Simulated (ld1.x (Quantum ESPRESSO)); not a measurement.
Transferability test, RRKJ potential for Al

aluminium (Al), norm-conserving RRKJ (Kleinman–Bylander form), made with ld1.x (Quantum ESPRESSO) 7.5 (revPBE, scalar-relativistic). Core [He], reference 2s2 2p6 3s2 3p0.75 (charge +0.25). Waves: 2s (bound): rc 0.90 bohr; 3d channel at 0.3 Ry: rc 0.85 bohr; 2p (bound): rc 0.85 bohr. Local part: the p channel. Core correction: a·sin(br)/r model core inside 0.55 bohr. rho0 = 0.02.

Occupied shells without a wave of their own: 3p, 3s. They enter only through the test configuration that unscreens the potential, and ld1.x also counts them in the model core charge.

Energies are relative to the spin-unpolarised reference configuration 2s2 2p6 3s2 3p0.75; without spin polarisation the order of configurations can differ from experiment.

ld1.x takes every shell without a wave as core, so the model core holds the 3p, 3s electrons as well and exchange and correlation see them twice. This cancels in the reference configuration, but the file is broken for other ones, and its errors say nothing about a proper core correction.

```
valence configuration  charge  ΔE all-electron (eV)  error AE − PS (meV)
      2s2 2p6 3s2 3p1       0                -0.853                  -23
      2s2 2p6 3s2 3p0      +1                 4.895                  -21
      2s2 2p6 3s1 3p0      +2                24.047                 -185
      2s1 2p6 3s2 3p1      +1               119.967                 -208
      2s2 2p6 3s0 3p3       0                 9.529                 +139
    2s2 2p6 3s2 3p1.3    -0.3                -1.423                  -61
      2s2 2p5 3s2 3p1      +1                81.929                 -299
```

The calculation behind this took 1.7 s of wall time on one thread (processor not recorded).
